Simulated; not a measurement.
Exchange-correlation energy per electron (eV) across the periodic table, ions of charge +4 in their NIST ground configurations, period by period with the f blocks last; some elements are not shown. All-electron calculation, scalar-relativistic Kohn-Sham, r2SCAN, spin-polarised, spherical densities, finite nucleus; open shells are filled with parallel spins first (spin-orbit coupling, left out, can overturn this in heavy ions); meta-GGA in the generalised Kohn-Sham scheme; Fermi nuclear charge, rms radius of each element as measured or else 0.836 A^(1/3) + 0.57 fm. Program: a radial shooting solver on a logarithmic mesh with Libxc functionals.

C -48.62  N -42.84  O -41.06  F -41.72  Ne -43.78
Mg -48.14  Al -50.51  Si -53.46  P -53.93  S -54.55  Cl -55.41  Ar -56.53
K -57.84  Ca -58.87  Sc -60.12  Ti -61.54  V -62.78  Cr -64.14  Mn -65.61  Fe -67.18  Co -68.84  Ni -70.17  Cu -71.61  Zn -73.15  Ga -74.77  Ge -76.48  As -77.59  Se -78.69  Br -79.79  Kr -80.95
Rb -82.15  Sr -83.23  Zr -85.56  Nb -86.62  Mo -87.73  Tc -88.88  Ru -90.07  Rh -91.30  Pd -92.39  Ag -93.53  Cd -94.71  In -95.93  Sn -97.18  Sb -98.16  Te -99.12  I -100.1  Xe -101.1
Cs -102.1  Ba -103.0  Lu -121.5  Hf -122.9  Ta -124.0  W -125.2  Re -126.4  Os -127.5  Ir -128.7  Pt -129.9  Au -131.0  Hg -132.2  Tl -133.4  Pb -134.6  Bi -135.7  Po -136.8  At -137.9  Rn -138.9
Fr -140.0  Ra -141.1  Lr -159.6  Rf -161.0  Db -162.2  Sg -163.5  Bh -164.8  Hs -166.1
La -104.0  Ce -105.0  Pr -106.2  Nd -107.4  Pm -108.6  Sm -109.8  Eu -111.1  Gd -112.4  Tb -113.8  Dy -115.0  Ho -116.2  Er -117.5  Tm -118.8  Yb -120.1
Ac -142.2  Th -143.3  Pa -144.4  U -145.6  Np -146.8  Pu -148.0  Am -149.3  Cm -150.5  Bk -151.8  Cf -153.1  Es -154.3  Fm -155.6  Md -156.9  No -158.2

Cost: 101 timed runs behind this took 0.14 to 6.1 s of wall time each (median 0.3 s), on one thread (processor not recorded).
